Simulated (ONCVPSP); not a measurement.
Ge (Z = 32): ONCV pseudisation with Wu-Cohen, scalar-relativistic reference atom.

```json
{
  "Element": "Ge (Z = 32)",
  "Generator": "ONCVPSP 4.0.1",
  "Type": "optimised norm-conserving Vanderbilt (ONCV)",
  "Functional": "Wu-Cohen",
  "Relativity": "scalar-relativistic",
  "Frozen core": "[Ar]",
  "Valence charge": "14",
  "Reference configuration": "3d10 4s2 4p2",
  "Partial waves": "4s: rc 1.45 bohr, ncon 3, nbas 6, qcut 4.8 1/bohr, 2 projectors, debl 0.8 Ha; 4p: rc 1.95 bohr, ncon 5, nbas 8, qcut 3.8 1/bohr, 3 projectors, debl 0.4 Ha; 3d: rc 0.95 bohr, ncon 5, nbas 9, qcut 20.1 1/bohr, 2 projectors, debl 3 Ha; f scattering state at 0.42 Ha: rc 1.80 bohr, ncon 4, nbas 7, qcut 5.5 1/bohr, 2 projectors, debl 0.8 Ha",
  "Local potential": "polynomial inside 0.70 bohr (lpopt 3, dvloc0 6 Ha)",
  "Core correction": "none"
}
```

All-electron outer shells of the reference configuration (Wu-Cohen, scalar-relativistic, ld1.x):

```json
{"shell": "3s", "level (eV)": "-168.19", "outermost node (bohr)": "0.26", "outermost maximum (bohr)": "0.54"}
{"shell": "3p", "level (eV)": "-115.48", "outermost node (bohr)": "0.23", "outermost maximum (bohr)": "0.54"}
{"shell": "3d", "level (eV)": "-29.30", "outermost node (bohr)": "–", "outermost maximum (bohr)": "0.50"}
{"shell": "4s", "level (eV)": "-11.77", "outermost node (bohr)": "0.77", "outermost maximum (bohr)": "1.73"}
{"shell": "4p", "level (eV)": "-3.89", "outermost node (bohr)": "0.82", "outermost maximum (bohr)": "2.22"}
```

Calculated quality:

* Cutoffs needed: 142 Ha and 161 Ha (the cutoffs (Ha) at which the residual kinetic energy of the hardest occupied pseudo-wave falls to 1 and 0.1 mHa per electron)
* Ghost test: ghosts flagged at negative energy: s at -118.7 eV, p at -107.5 eV; GHOST(+) flagged for f at 124.0 eV, p at 174.9 eV; a true bound ghost makes a file unfit for plane-wave use
* Configuration tests: 2 of 4 tests not solved or not reliable

Generation and tests took about 5.8 s on one core of a shared server CPU.
